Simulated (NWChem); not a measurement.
Species: BH4OCl; SMILES of its parts BCl.O

```xyz
7

B      0.8414    -0.4368     0.0000
H      1.4262    -0.6476    -1.0481
H      1.4262    -0.6476     1.0481
Cl    -0.1440     1.1306     0.0000
O     -0.3477    -1.6166     0.0000
H     -0.9149    -1.4045    -0.7741
H     -0.9149    -1.4045     0.7741
```
Atoms are numbered in this order, from 1.

Results from NWChem. Coordinates come from a PBE-D3(BJ)/def2-SVP optimisation. Level TPSS/def2-TZVP: single points from the atomic guess with DIIS by default; each run changes one setting, and all converged runs end within 0.3 mHa of each other.

```tsv
setting	SCF iterations
defaults	9
occupation smearing of 0.005 Ha	9
DIIS on 20 Fock matrices	8
DIIS on 3 Fock matrices	9
no level shifting	9
70 % damping for 30 cycles	30
```
